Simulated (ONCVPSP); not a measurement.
**PBE ONCV dataset for osmium (Os), fully relativistic all-electron reference.**

The input file (ONCVPSP 4.0.1):

```
# ATOM AND REFERENCE CONFIGURATION
# atsym  z   nc   nv     iexc    psfile
  Os 76.00   12    2        4      upf
#
#   n    l    f
    1    0    2.00
    2    0    2.00
    2    1    6.00
    3    0    2.00
    3    1    6.00
    3    2   10.00
    4    0    2.00
    4    1    6.00
    4    2   10.00
    4    3   14.00
    5    0    2.00
    5    1    6.00
    5    2    6.00
    6    0    2.00
#
# PSEUDOPOTENTIAL AND OPTIMIZATION
# lmax
    2
#
#   l,   rc,      ep,       ncon, nbas, qcut
    0    2.10    0.00    3    7    2.70
    1    1.70    0.15    4    7    5.00
    2    1.50    0.00    3    8    6.70
#
# LOCAL POTENTIAL
# lloc, lpopt,  rc(5),   dvloc0
    4    5    1.40    1.00
#
# VANDERBILT-KLEINMAN-BYLANDER PROJECTORs
# l, nproj, debl
    0    2    3.80
    1    2    2.60
    2    1    0.60
#
# MODEL CORE CHARGE
# icmod, fcfact, rcfact
    0    0.00    0.00
#
# LOG DERIVATIVE ANALYSIS
# epsh1, epsh2, depsh
   -2.00    5.00    0.02
#
# OUTPUT GRID
# rlmax, drl
    6.00    0.01
#
# TEST CONFIGURATIONS
# ncnf
    4
# nvcnf
#   n    l    f
    2
    5    2    6.00
    6    0    1.00
#
    2
    5    2    6.00
    6    0    0.00
#
    2
    5    2    5.00
    6    0    0.00
#
    3
    5    2    6.00
    6    0    0.00
    6    1    2.00
#
```

Command:

```bash
oncvpspr.x < Os.dat > Os.out
```

Output (shortened: citation, most of the input echo, consistency checks and plot data are left out):

```
[... start of the log left out ...]
         0.00001     0.00027       25.38

Calculating optimized projector #   2

 for l=   0

    Fraction of norm inside rc  0.129317
    Optimizing pswf for qcut=   2.71 a_B^-1,  ecut=   3.66 Ha
    Residual kinetic energy error=  3.78D-01 Ha

    Energy error per electron        Cutoff
         Ha          eV             Ha
         0.01000     0.27211       12.30
         0.00100     0.02721       32.95
         0.00010     0.00272       39.54
         0.00001     0.00027       53.06

   Wellstate for l =  1  n =  6 kap= -2
     eigenvalue =   0.1500
     asymptotic potential =   0.6500
     half-point radius =  4.2313

   Wellstate for l =  1  n =  7 kap= -2
     eigenvalue =   2.7500
     asymptotic potential =   3.2500
     half-point radius =  2.9228

Calculating optimized projector #   1

 for l=   1

    Fraction of norm inside rc  0.064105
    Optimizing pswf for qcut=   5.00 a_B^-1,  ecut=  12.52 Ha
    Residual kinetic energy error=  1.63D-01 Ha
 ERROR pspot:  first pseudo wave function has node,          program will stop
 ERROR pspot: try changing psp parameters for this l
```

The run stopped because the optimised pseudo-wave of the first projector has a node, so the radial equation cannot be inverted for a potential.

The run took about 0.76 s on one core of a shared server CPU.
